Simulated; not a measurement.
Results at the PBE0-D4/def2-TZVP geometry: HOMO–LUMO gap (PBE0/def2-TZVPP) 5.91 eV; size of the dipole moment (ωB97M-V/def2-TZVPP) 3.55 D; HOMO–LUMO gap (B3LYP/def2-TZVPP) 5.47 eV.

Each molecule was computed in one conformer, which needn't be the lowest.

Q: Which molecule gave them?
A. `N/C=C/CBr`
B. `CN1C=NC1`
C. `FB1C=CO1`
D. `[AlH2][CH]1N[SiH2]1`

A: A. The others give `CN1C=NC1`: 6.86, 2.97, 6.36; `FB1C=CO1`: 6.00, 2.12, 5.51; `[AlH2][CH]1N[SiH2]1`: 5.29, 2.01, 4.87.

B3LYP here is the variant with VWN-RPA as its local correlation; programs differ in this.

Wall times of runs on species here: PBE0-D4/def2-TZVP vibrational analysis (3 runs), 92 s to 2.9 min each. They ran on 2 to 4 threads of various Arm Neoverse and Intel Xeon processors. Shared hosts; development build.
